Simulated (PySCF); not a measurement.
¹⁹F chemical shifts

Theoretical values (PySCF 2.14): coordinates at the GFN2-xTB level, shielding tensors at PBE0/pcSseg-1 (GIAO). One computed conformer, averaged over atoms made equivalent by symmetry, fast rotation or ring inversion, non-relativistic, gas phase.

Shieldings were converted by a linear fit to measured shifts: ¹⁹F: δ = 146.13 − 0.903σ +14.6 on sp3 carbon (rms 6.0 ppm, 223 shifts, 7.0 ppm with the 5 outliers that the fit left out vs CFCl3, solution or neat liquid). A few per cent of atoms miss by over 2 rms, more outside the fitted compound classes.

(1) Give the ¹⁹F shifts of `CC[SiH2][SiH2]SCC(F)(F)F`, `CN/N=C(/C)C(F)(F)F`, `N#Cc1nnc(C(F)(F)F)s1`, `C[C@H](F)C(=O)Cl`, `CC#C[P@](=O)(O)CC(F)(F)F`.

(2) Order these by ¹⁹F shift, lowest first.
A. C=CC(=C)CF
B. FC1=CCCC1
C. C=C/C=C\CF
D. N#CC1=CC(=O)[C@H](F)C1=O
E. CC[SiH2][SiH2]SCC(F)(F)F
F. F[C@H]1C=CCC1

Answers

(1) 
| compound | environment | δ (ppm) |
| --- | --- | --- |
| CC[SiH2][SiH2]SCC(F)(F)F | fluorine of a CF3 group (×3) | -66.2 |
| CN/N=C(/C)C(F)(F)F | fluorine of a CF3 group (×3) | -66.1 |
| N#Cc1nnc(C(F)(F)F)s1 | fluorine of a CF3 group (×3) | -55.9 |
| C[C@H](F)C(=O)Cl | fluorine on an sp3 carbon | -172.7 |
| CC#C[P@](=O)(O)CC(F)(F)F | fluorine of a CF3 group (×3) | -56.4 |

(2) A (-239.2 ppm, fluorine on an sp3 carbon), C (-228.1 ppm, fluorine on an sp3 carbon), D (-208.1 ppm, fluorine on an sp3 carbon), F (-166.1 ppm, fluorine on an sp3 carbon), B (-118.9 ppm, vinylic fluorine), E (-66.2 ppm, fluorine of a CF3 group).

Time and hardware: 11 timed runs behind this (PBE0/pcSseg-1 NMR shielding; inputs of 10 to 21 atoms) took 7.3 s to 2.7 min of wall time each (median 21 s), on one thread of various AMD EPYC, Arm Neoverse and Intel Xeon processors (where recorded). Some hosts were shared with other jobs, which can slow a run.
